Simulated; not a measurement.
Values are calculated unless marked as measured or tabulated.
All-electron atom: Lu+ in [Xe] 4f14 6s2. Code: a radial shooting solver on a logarithmic mesh with Libxc functionals. Model: Dirac Kohn-Sham, PBE, spin-unpolarised, spherical densities, point nucleus.

Radial electron density D(r) = 4 pi r^2 rho(r):

```
   r/bohr * D(r) (the largest magnitude, 125, reaches the edge; | marks zero)
  0.00239 |         *
 0.003239 |               *
 0.004425 |                      *
 0.005997 |                             *
 0.008127 |                                     *
  0.01101 |                                          *
  0.01493 |                                          *
  0.02023 |                                       *
  0.02742 |                                      *
  0.03716 |                                            *
  0.05036 |                                                     *
  0.06825 |                                                      *
  0.09324 |                                            *
   0.1264 |                                             *
   0.1713 |                                                  *
   0.2321 |                                    *
   0.3146 |                        *
   0.4263 |                             *
   0.5778 |                       *
    0.783 |           *
    1.061 |      *
    1.438 |   *
    1.949 |*
    2.663 |*
    3.609 *
    4.891 *
    6.629 *
    8.984 *
```

D(r) has 4 maxima, at r = 0.0133, 0.0596, 0.166, 0.447 bohr, and minima at 0.0257, 0.108, 0.315 bohr, inside which lie 2.01, 11.13, 29.72 electrons.

The run behind this took 0.22 s (wall time) on one thread (processor not recorded).
